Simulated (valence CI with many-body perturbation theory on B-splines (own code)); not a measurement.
# Level structure of U10+

Calculated by relativistic CI+MBPT: four valence electrons over a frozen Dirac-Fock core [Xe] 4f14 5d10, a basis of 7 s, 7 p, 7 d, 7 f, 4 g, 2 h functions for each j, with the one-electron correlation potential Σ1 (screened to all orders), the two-electron term Σ2, the three-electron term Σ3, Breit, model QED; selected single and double excitations, second order for the rest, scaled by the run's own slope (own B-spline code, finite nucleus).

No measured spectrum was set against this ion. As an estimate, levels hold to about 250 cm⁻¹ or 0.2 % of their energy and the worst to 1 %, as in measured heavy ions of charge 2 to 7; those with d or f electrons hold less well. Among the levels kept, up to 380 cm⁻¹ of a level comes from second order outside the variational space, and about a tenth of that is noise between levels of different J, which matters for small intervals. Excitations out of the core, of the other parity, are not computed and may begin above about 70.7 eV (a cautious bound); beyond it only levels of the ground parity were kept, without lifetimes.

Levels 136 to 180 of 205, with energies above the lowest level, (6s^2 6p1/2^2) J=0. "Leading %" is the weight of the configuration and term that name the level; weights of strongly mixed levels are sums over their largest components and can fall short, so below about 35 % the name and the second component can differ from the true leading terms, or belong to a minority configuration. In the jj column 3d3/2^4 stands for four electrons in 3d with j = 3/2.

| No. | Configuration | Term | J | E (eV) | Leading % | Second component | Leading jj |
| --- | --- | --- | --- | --- | --- | --- | --- |
| 136 | 5f.6s2.6d | 3H° | 4 | 62.851 | 41 | 24 % 5f.6s2.6d 1G° | 5f5/2 6s^2 6d3/2 (66 %) |
| 137 | 5f.6s2.6d | 3F° | 3 | 62.947 | 22 | 18 % 5f.6s.6p2 5F° | 5f5/2 6s 6p3/2^2 (59 %) |
| 138 | 5f.6s2.6d | 3H° | 4 | 63.087 | 28 | 16 % 5f.6s.6p2 5F° | 5f5/2 6s 6p3/2^2 (40 %) |
| 139 | 5f.6s2.6d | 1D° | 2 | 63.237 | 26 | 18 % 5f.6s2.6d 3F° | 5f5/2 6s^2 6d3/2 (53 %) |
| 140 | 5f.6s2.6d | 3G° | 3 | 63.294 | 64 | 11 % 5f.6s2.6d 3F° | 5f5/2 6s^2 6d3/2 (73 %) |
| 141 | 5f.6s2.6d | 3H° | 5 | 63.439 | 22 | 19 % 5f.6s.6p2 5G° | 5f5/2 6s 6p3/2^2 (37 %) |
| 142 | 5f.6s2.6d | 3F° | 2 | 63.472 | 16 | 15 % 6s.6p3 3P° | 6s 6p3/2^3 (29 %) |
| 143 | 5f.6s2.6d | 3D° | 1 | 63.596 | 32 | 17 % 5f.6s.6p2 5D° | 5f5/2 6s 6p3/2^2 (51 %) |
| 144 | 5f2.6s.6p | 3P° | 0 | 63.617 | 61 | 11 % 5f.6s2.6d 3P° | 5f7/2^2 6s 6p1/2 (51 %) |
| 145 | 5f.6s.6p2 | 5G° | 6 | 63.784 | 36 | 30 % 5f.6s2.6d 3H° | 5f7/2 6s 6p3/2^2 (65 %) |
| 146 | 5f.6s2.6d | 3G° | 4 | 63.972 | 39 | 24 % 5f.6s2.6d 1G° | 5f7/2 6s^2 6d3/2 (76 %) |
| 147 | 5f.6s2.6d | 3H° | 5 | 64.016 | 29 | 19 % 5f.6s.6p2 3G° | 5f7/2 6s 6p3/2^2 (39 %) |
| 148 | 5f.6s.6p2 | 3P° | 0 | 64.092 | 26 | 23 % 5f.6s.6p2 5D° | 5f5/2 6s 6p3/2^2 (47 %) |
| 149 | 5f.6s2.6d | 3P° | 1 | 64.396 | 29 | 16 % 5f.6s2.6d 3D° | 5f5/2 6s^2 6d3/2 (25 %) |
| 150 | 5f.6s2.6d | 1G° | 4 | 64.433 | 22 | 19 % 5f.6s2.6d 3F° | 5f7/2 6s^2 6d5/2 (35 %) |
| 151 | 5f.6s2.6d | 3D° | 3 | 64.618 | 41 | 28 % 5f.6s2.6d 3F° | 5f7/2 6s^2 6d3/2 (68 %) |
| 152 | 6s.6p2.6d | 5F | 1 | 64.667 | 50 | 28 % 6s.6p2.6d 3D | 6s 6p1/2^2 6d3/2 (92 %) |
| 153 | 5f2.6s.6p | 3P° | 1 | 64.755 | 18 | 17 % 5f.6s2.6d 1P° | 6s 6p3/2^3 (27 %) |
| 154 | 5f.6s2.6d | 1D° | 2 | 64.879 | 30 | 29 % 5f.6s2.6d 3D° | 5f7/2 6s^2 6d3/2 (53 %) |
| 155 | 5f.6s2.6d | 1H° | 5 | 64.987 | 33 | 19 % 5f.6s.6p2 3G° | 5f7/2 6s^2 6d3/2 (52 %) |
| 156 | 6s.6p2.6d | 5F | 2 | 65.090 | 26 | 18 % 6s.6p2.6d 3D | 6s 6p1/2^2 6d3/2 (86 %) |
| 157 | 5f2.6s.6p | 3P° | 1 | 65.367 | 44 | 13 % 5f2.6s.6p 1P° | 5f7/2^2 6s 6p1/2 (49 %) |
| 158 | 5f.6s2.6d | 3P° | 2 | 65.416 | 48 | 10 % 5f.6s.6p2 3D° | 5f7/2 6s 6p3/2^2 (34 %) |
| 159 | 5f.6s2.6d | 1F° | 3 | 65.576 | 21 | 12 % 5f.6s.6p2 3F° | 5f7/2 6s 6p3/2^2 (46 %) |
| 160 | 5f.6s2.6d | 3F° | 3 | 66.073 | 23 | 17 % 5f.6s2.6d 1F° | 5f5/2 6s^2 6d5/2 (61 %) |
| 161 | 5f.6s2.6d | 3F° | 4 | 66.191 | 26 | 24 % 5f.6s2.6d 3G° | 5f5/2 6s^2 6d5/2 (41 %) |
| 162 | 5f.6s2.6d | 3D° | 2 | 66.418 | 27 | 16 % 5f.6s2.6d 3F° | 5f5/2 6s^2 6d5/2 (51 %) |
| 163 | 5f.6s2.6d | 3G° | 5 | 66.476 | 39 | 19 % 5f.6s2.6d 3H° | 5f5/2 6s^2 6d5/2 (32 %) |
| 164 | 5f.6s.6p2 | 3D° | 1 | 66.492 | 27 | 15 % 5f.6s2.6d 3D° | 5f7/2 6s 6p3/2^2 (26 %) |
| 165 | 5f.6s2.6d | 3F° | 4 | 67.235 | 20 | 12 % 5f.6s.6p2 3G° | 5f7/2 6s 6p3/2^2 (37 %) |
| 166 | 5f.6s2.6d | 3H° | 6 | 67.275 | 60 | 17 % 5f.6s.6p2 3H° | 5f7/2 6s^2 6d5/2 (60 %) |
| 167 | 5f.6s2.6d | 1H° | 5 | 67.420 | 43 | 15 % 5f.6s2.6d 3G° | 5f7/2 6s^2 6d5/2 (37 %) |
| 168 | 5f.6s2.6d | 3P° | 0 | 67.486 | 60 | 14 % 5f.6s.6p2 3P° | 5f5/2 6s^2 6d5/2 (60 %) |
| 169 | 5f.6s2.6d | 3P° | 1 | 67.759 | 26 | 13 % 5f.6s.6p2 3P° | 5f5/2 6s^2 6d5/2 (37 %) |
| 170 | 6s.6p2.6d | 5D | 3 | 67.770 | 25 | 23 % 6s.6p2.6d 3D | 6s 6p1/2^2 6d5/2 (90 %) |
| 171 | 5f.6s.6p2 | 3F° | 2 | 67.815 | 41 | 16 % 5f.6s.6p2 1D° | 5f5/2 6s 6p3/2^2 (76 %) |
| 172 | 5f.6s.6p2 | 3F° | 3 | 68.027 | 38 | 14 % 5f.6s.6p2 3G° | 5f5/2 6s 6p3/2^2 (58 %) |
| 173 | 6s.6p2.6d | 3F | 2 | 68.251 | 19 | 14 % 6s.6p2.6d 1D | 6s 6p1/2^2 6d5/2 (69 %) |
| 174 | 5f2.6s.6p | 5H° | 4 | 68.331 | 30 | 17 % 5f2.6s.6p 5G° | 5f5/2^2 6s 6p3/2 (68 %) |
| 175 | 5f.6s2.6d | 3P° | 2 | 68.345 | 21 | 11 % 5f.6s2.6d 1D° | 5f7/2 6s^2 6d5/2 (34 %) |
| 176 | 5f.6s2.6d | 3D° | 3 | 68.349 | 20 | 19 % 5f.6s2.6d 1F° | 5f7/2 6s^2 6d5/2 (40 %) |
| 177 | 5f2.6s.6p | 5H° | 5 | 68.410 | 45 | 21 % 5f2.6s.6p 5G° | 5f5/2^2 6s 6p3/2 (55 %) |
| 178 | 5f.6s.6p2 | 3F° | 4 | 68.511 | 28 | 28 % 5f.6s.6p2 3G° | 5f5/2 6s 6p3/2^2 (39 %) |
| 179 | 5f2.6s.6p | 5H° | 6 | 68.623 | 46 | 31 % 5f2.6s.6p 5I° | 5f5/2 5f7/2 6s 6p3/2 (58 %) |
| 180 | 5f.6s.6p2 | 3D° | 1 | 68.673 | 38 | 9 % 5f.6s.6p2 1P° | 5f5/2 6s 6p3/2^2 (58 %) |

Where two levels of one J and parity lie close, their mixing, g and order are uncertain.

Time and hardware: the calculation behind this took 9.4 min on one thread of Intel Xeon at 2.3 GHz. The host was shared with other jobs, which can slow a run.
